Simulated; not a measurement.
BeC₂N₂⁺, that is Be(CN)2 with one electron fewer. Charge 1, multiplicity 2. Geometry B3LYP-D4/def2-TZVP; atoms count from 1.

```xyz
5

Be    0.0020    0.0028   -0.0037
C     1.3749   -0.9597    0.0289
N     2.3410   -1.6385    0.0585
C    -1.3737    0.9613   -0.0335
N    -2.3443    1.6341   -0.0501
```

Question: Estimate the Mulliken populations from the PBE0/def2-TZVP orbitals of the program.

Answer: 
```
atom  charge (e)  spin (α − β)
 Be1        0.54         -0.04
  C2        0.05          0.17
  N3        0.18          0.35
  C4        0.05          0.17
  N5        0.18          0.35
```
Mulliken values and Mayer orders depend strongly on the basis.

Question: Where does the spin sit?

Answer: Summed by element: Be -0.04, C 0.34, N 0.70, of 1 unpaired in all. Largest on single atoms: N3 0.35, N5 0.35, C4 0.17.

Question: And the Mayer bond orders between bonded heavy atoms (over 0.3)?

Answer: Be1–C2 0.94 (1.68 Å); Be1–C4 0.94 (1.68 Å); C2–N3 2.40 (1.18 Å); C4–N5 2.40 (1.18 Å).
